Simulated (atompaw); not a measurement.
Before and after: PAW (atompaw) potential for Cm (Z = 96)

* Element: Cm (Z = 96)
* Generator: atompaw 4.2.0.5
* Type: PAW
* Functional: PBE
* Relativity: scalar-relativistic
* Frozen core: [Xe] 4f14 5d10
* Valence charge: 18
* Reference configuration: 5f7 6s2 6p6 6d1 7s1.5 7p0 (charge +0.5)
* Partial waves: 6s (bound); 7s (bound); 6p (bound); 7p (bound, empty); 6d (bound); 6d channel at 4 Ry; 5f (bound); 5f channel at -0.1 Ry
* Local potential: troulliermartins scheme with l = 4 at 0 Ry, radius 2.20 bohr
* Core correction: smooth core density matched at 2.80 bohr
* Augmentation charge: gaussian compensation charge, radius 2.35 bohr; PAW radius 3.00 bohr; waves and projectors: bloechl

All-electron outer shells of the reference configuration (PBE, scalar-relativistic, ld1.x):

```
shell  level (eV)  outermost node (bohr)  outermost maximum (bohr)
   5p     -250.55                   0.38                      0.65
   5d     -124.10                   0.40                      0.73
   6s      -59.12                   0.72                      1.23
   6p      -29.02                   0.82                      1.49
   5f       -9.86                   0.40                      0.91
   7s       -7.12                   1.60                      3.19
   6d       -4.79                   0.98                      2.22
   7p       -3.19                   2.05                      4.47
```

Change: all radii scaled by about 0.75 (s 1.36, p 2.26, d 2.26, f 0.72 bohr); local potential troulliermartins scheme with l = 4 at 0 Ry, radius 1.66 bohr; augmentation gaussian compensation charge, radius 1.78 bohr; PAW radius 2.26 bohr; waves and projectors: bloechl; core correction smooth core density matched at 2.10 bohr.

Cutoffs: the cutoffs (Ry, on a coarse ladder) from which the occupation-weighted sum of valence levels, in a spherical-Bessel basis at the reference potential, stays within 10 and 1 mRy of its value at 400 Ry; they do not see the model core or the augmentation charge, which bear on the density cutoff.

Task: What does the change do?

Result: The potential gets harder (50 Ry and 70 Ry → 100 Ry and 140 Ry); a bound ghost appears in p, s, which as a rule spoils a file. A smaller radius makes the pseudo-wave follow the all-electron one further in, where it bends more sharply, so more plane waves are needed.

```tsv
quantity	base	changed
cutoff, loose	50 Ry	100 Ry
cutoff, tight	70 Ry	140 Ry
loose cutoff by channel (10 mRy a level)	s 40 Ry, p 30 Ry, d 30 Ry, f 40 Ry	s 90 Ry, p 55 Ry, d 45 Ry, f 80 Ry
bound ghosts	none	s, p
lowest overlap eigenvalue by channel	s 0.12, p 0.27, d 0.47, f 1.00	s 0.00, p 0.08, d 0.31, f 1.00
```

 A true bound ghost makes a file unfit for plane-wave use even where its test errors are small: the radial tests pick states by their node count and pass the ghost by. The cutoffs see the waves, projectors and local potential, not the compensation charge or the core.

Of two timed runs behind this, the shorter needed 11 s of wall time and the longer 12 s, on one thread (processor not recorded).
